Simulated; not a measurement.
Species: Md LXXI. Configuration: [Ar] 3d10 4s2 4p0.75 4d0.25 (fractional occupations, a model configuration).

Method: scalar-relativistic Kohn-Sham, exchange-only LDA, spin-unpolarised, spherical densities, finite nucleus; Fermi nuclear charge, rms radius 5.89 fm (estimated from 0.836 A^(1/3) + 0.57 fm); computed with a radial shooting solver on a logarithmic mesh with Libxc functionals.

Energy parts (hartree):
total: -31019.0563
kinetic: 39045.4350
electron-nucleus: -74216.8837
Hartree: 4502.8097
exchange: -350.4173

Orbitals (lengths in bohr, moments of r in powers of bohr; <r^-3> diverges for s and p1/2; r(90%) holds 90 % of the orbital's charge):
orbital,occ.,eigenvalue (hartree),<r^-3>,<r>,r(90%)
1s,2,-5543.320,-,0.01181,0.0221
2s,2,-1213.020,-,0.04944,0.0776
2p,6,-1005.234,71770,0.04739,0.0777
3s,2,-433.1425,-,0.1260,0.185
3p,6,-375.7835,18940,0.1314,0.196
3d,10,-335.0461,1929,0.1194,0.183
4s,2,-214.3867,-,0.2484,0.351
4p,0.75,-192.8038,6950,0.2623,0.374
4d,0.25,-176.5747,710.7,0.2583,0.375
5s,0,-127.5413,-,0.4137,0.574
5p,0,-117.2756,3316,0.4359,0.608

The highest occupied level is 4d at -4804.8 eV. The electron density at the nucleus is 1.491e+07 e/bohr^3 (large components only). The density falls to 0.001 e/bohr^3 at r = 0.65 bohr. Summed over all electrons, <r^2> = 0.5616 bohr^2, which gives a Langevin (diamagnetic) susceptibility term of -0.445 x 10^-6 cm^3/mol.

Time and hardware: the calculation behind this took 0.08 s (wall time) on one thread (processor not recorded).
